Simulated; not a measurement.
`C[CH](F)[GaH][NH2]` and `CC(F)C=[Se]` differ in one atom or group.

PBE0-D4/def2-TZVP geometries, multiplicity 1. Each molecule was computed in one conformer, which needn't be the lowest.

Scalar relativity is left out up to krypton. Spin–orbit coupling is left out; it splits and shifts lone-pair levels of the heavy atoms by tenths of an eV.

```tsv
property	`C[CH](F)[GaH][NH2]`
HOMO energy (PBE/def2-TZVPP) / eV	-6.01
HOMO–LUMO gap (ωB97M-V/def2-TZVPP) / eV	10.73
HOMO–LUMO gap (PBE/def2-TZVPP) / eV	4.66
LUMO energy (PBE/def2-TZVPP) / eV	-1.35
LUMO energy (B3LYP/def2-TZVPP) / eV	-0.86
size of the dipole moment (ωB97M-V/def2-TZVPP) / D	1.05
```

(1) Give the same properties after the change, and the shifts. (Best estimate.)

Answers

(1) Computed: 
```json
{"property": "HOMO energy (PBE/def2-TZVPP) / eV", "`CC(F)C=[Se]`": "-5.14", "shift": "0.87"}
{"property": "HOMO–LUMO gap (ωB97M-V/def2-TZVPP) / eV", "`CC(F)C=[Se]`": "8.04", "shift": "-2.69"}
{"property": "HOMO–LUMO gap (PBE/def2-TZVPP) / eV", "`CC(F)C=[Se]`": "1.74", "shift": "-2.92"}
{"property": "LUMO energy (PBE/def2-TZVPP) / eV", "`CC(F)C=[Se]`": "-3.40", "shift": "-2.05"}
{"property": "LUMO energy (B3LYP/def2-TZVPP) / eV", "`CC(F)C=[Se]`": "-2.75", "shift": "-1.89"}
{"property": "size of the dipole moment (ωB97M-V/def2-TZVPP) / D", "`CC(F)C=[Se]`": "3.04", "shift": "1.99"}
```

With PBE0 the HOMO rises by 1.02 eV and the LUMO falls by 1.98 eV, so the gap narrows by about 3.00 eV. PBE moves the HOMO by 0.87 eV and ωB97M-V by 1.15 eV. Dipoles are sizes alone; their direction can turn.

B3LYP here is the variant with VWN-RPA as its local correlation; programs differ in this.

Positive LUMOs are unbound, so they and the gaps depend on the basis.

Wall-clock times of runs on species here (10 to 12 atoms): PBE0-D4/def2-TZVPP single point (2 runs), 2.6 to 3.8 s each; wB97M-V/def2-TZVPP single point (2 runs), 11 to 14 s each; PBE0-D4/def2-TZVP relaxation (2 runs), 18 to 32 s each. They ran on 4 threads of Arm Neoverse V2. The hosts were shared, so the times are rough. The program was a development build.
